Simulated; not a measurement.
The numbers below are computed, except where a source is named.
Isoelectronic series with 10 electrons, each ion in its NIST ground configuration. Code: a radial shooting solver on a logarithmic mesh with Libxc functionals. Model: Dirac Kohn-Sham, PBE, spin-unpolarised, spherical densities, finite nucleus; Fermi nuclear charge, rms radius of each element as measured or else 0.836 A^(1/3) + 0.57 fm. Total energies (hartree) and mean radii <r> (bohr):

ion	configuration	E (hartree)	2p3/2	2p1/2
Ce48+	[Ne]	-6496.8377	0.09195	0.08608
Dy56+	[Ne]	-8606.5390	0.07964	0.07292
W64+	[Ne]	-11075.0079	0.07010	0.06250
Pb72+	[Ne]	-13942.2463	0.06249	0.05395
Th80+	[Ne]	-17262.4604	0.05626	0.04670
Cf88+	[Ne]	-21113.5117	0.05105	0.04038
Sg96+	[Ne]	-25605.9643	0.04663	0.03473

Time and hardware: 7 timed runs behind this took 0.03 s of wall time each, on one thread (processor not recorded).
